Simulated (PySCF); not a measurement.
B(F)(Me)2(OH2) (C₂H₈BFO), SMILES FB(C)C.O (of its parts, which are bonded in the computed structure), neutral, multiplicity 1. Heavy atoms are numbered as in [B:1]([F:2])([CH3:3])[CH3:7].[OH2:11]. Hydrogens are named by the atom that carries them.

The structure is a stationary point at B3LYP-D3(BJ)/def2-SVP. The structure was generated by enumeration; whether it is a known compound was not checked.

Computed with PySCF with PBE/def2-TZVP.

ESP charges are fitted to the potential on shells at 1.4 to 2.0 van der Waals radii. Atomic charges (e), one atom of each kind:

```tsv
atom	Mulliken	Löwdin	IAO	ESP fit
B1	0.19	-0.99	0.45	…
F2	-0.26	0.25	-0.37	-0.48
C3 (CH3)	-0.44	-0.28	-0.60	…
H on C3	0.10	0.13	0.13	…
O11 (OH2)	-0.43	0.06	-0.52	-0.69
H on O11	0.34	0.20	0.38	0.40
```

Task: What belongs in the gaps? (The exact figures need the calculation; the answer reports its results.)

Result: 
- B1, ESP fit: 0.98
- C3 (CH3), ESP fit: -0.71
- H on C3, ESP fit: 0.13

Task: Give the Mayer and Wiberg (Löwdin basis) orders of the bonds. (Estimate from the structure and the level; the computed values follow.)

Result: 
```json
[
 {"bond": "B1–F2", "Mayer": "1.21", "Wiberg": "1.91"},
 {"bond": "B1–C3", "Mayer": "1.03", "Wiberg": "1.29"},
 {"bond": "B1–C7", "Mayer": "1.03", "Wiberg": "1.29"}
]
```
